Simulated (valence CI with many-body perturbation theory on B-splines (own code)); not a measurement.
## Level structure of Fm29+

Computed by configuration interaction combined with many-body perturbation theory (CI+MBPT): three valence electrons over a frozen Dirac-Fock core [Xe] 4f14, radial functions for each j: 7 s, 7 p, 8 d, 6 f, 4 g, 1 h, with the one-electron correlation potential Σ1, the two-electron term Σ2, the three-electron term Σ3, Breit, model QED; selected CI, second order for the rest, scaled by the run's own slope (own B-spline code, finite nucleus).

No measured spectrum was set against this ion. As an estimate, large intervals hold to a few tenths of a per cent, small ones and those within an open d or f shell to about a per cent. Only levels of the ground parity were solved; by the run's estimate the other parity begins above the list, which can be wrong where configurations are misplaced.

Levels 1 to 19 of 19, with energies above the lowest level, (5d3/2^3) J=3/2. "Leading %" is the weight of the configuration and term that name the level; weights of strongly mixed levels are sums over their largest components and can fall short, so below about 35 % the name and the second component can differ from the true leading terms, or belong to a minority configuration. In the jj column 3d3/2^4 stands for four electrons in 3d with j = 3/2. Lifetimes count E1, E2, E3, M1 and M2 decay at the calculated energies, and are blank where another channel may lead or the interval is too uncertain; long ones can be off by a factor of two.

```csv
No.,Configuration,Term,J,E (cm⁻¹),Leading %,Leading jj,Second component,Lifetime
1,5d³,⁴F,3/2,0,44,5d3/2^3 (98 %),39 % 5d³ ²D,
2,5d³,⁴F,5/2,137120,82,5d3/2^2 5d5/2 (99 %),16 % 5d³ ²D,16.5 μs
3,5d³,⁴P,3/2,148800,39,5d3/2^2 5d5/2 (99 %),32 % 5d³ ⁴F,21.0 μs
4,5d³,²G,7/2,159420,49,5d3/2^2 5d5/2 (98 %),31 % 5d³ ⁴F,4.32 ms
5,5d³,²H,9/2,160100,47,5d3/2^2 5d5/2 (99 %),41 % 5d³ ²G,
6,5d³,⁴P,1/2,160190,58,5d3/2^2 5d5/2 (100 %),42 % 5d³ ²P,55.0 μs
7,5d³,²D,5/2,207510,45,5d3/2^2 5d5/2 (96 %),32 % 5d³ ⁴P,157 μs
8,5d³,⁴F,7/2,293570,67,5d3/2 5d5/2^2 (99 %),30 % 5d³ ²G,9.10 μs
9,5d³,⁴F,9/2,304320,50,5d3/2 5d5/2^2 (98 %),40 % 5d³ ²H,15.6 μs
10,5d³,⁴P,3/2,312590,40,5d3/2 5d5/2^2 (99 %),37 % 5d³ ²D,7.85 μs
11,5d³,²P,1/2,318660,58,5d3/2 5d5/2^2 (100 %),42 % 5d³ ⁴P,11.9 μs
12,5d³,⁴P,5/2,320700,43,5d3/2 5d5/2^2 (97 %),34 % 5d³ ²D,14.6 μs
13,5d³,²H,11/2,324580,100,5d3/2 5d5/2^2 (100 %),,38.7 μs
14,5d³,²D,5/2,339890,46,5d3/2 5d5/2^2 (98 %),41 % 5d³ ²F,24.5 μs
15,5d³,²F,7/2,341260,78,5d3/2 5d5/2^2 (99 %),21 % 5d³ ²G,30.2 μs
16,5d³,²D,3/2,381720,80,5d3/2 5d5/2^2 (97 %),15 % 5d³ ²P,15.2 μs
17,5d³,²G,9/2,460210,49,5d5/2^3 (99 %),38 % 5d³ ⁴F,7.71 μs
18,5d³,²P,3/2,486380,42,5d5/2^3 (97 %),42 % 5d³ ²D,7.34 μs
19,5d³,²D,5/2,508260,60,5d5/2^3 (97 %),22 % 5d³ ²F,6.07 μs
```

The ionisation energy to 5d² ³F2 of the next ion comes out as 873.12 eV (NIST: 871 ± 4 eV (theoretical)). All 19 levels together are meant to be complete up to 528600 cm⁻¹.

Run time: the calculation behind this took 51 s of wall time on one thread of Arm Neoverse V2. The host was shared, so the time is rough.
